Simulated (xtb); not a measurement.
C3H10Si3, SMILES C[SiH2][SiH2]C#C[SiH3]. All values are semi-empirical tight-binding results from xtb (GFN2-xTB unless named), good for trends rather than for accurate numbers. Coordinates come from a GFN2-xTB optimisation. The structure was generated by enumeration, and PubChem lists no compound with its InChIKey, so it may never have been made. The values are those of a single conformer.

Computed properties:
orbital gap: 3.62 eV
dipole moment: 0.53 D
zero-point energy: 63.9 kcal/mol
G − E(el) at 298.15 K (modified RRHO): 39.5 kcal/mol
static polarisability (D4 model): 118.6 bohr³
solvation energy, GFN2-xTB/ALPB(water): 0.1 kcal/mol
solvation energy, GFN2-xTB/ALPB(acetone): -6.1 kcal/mol
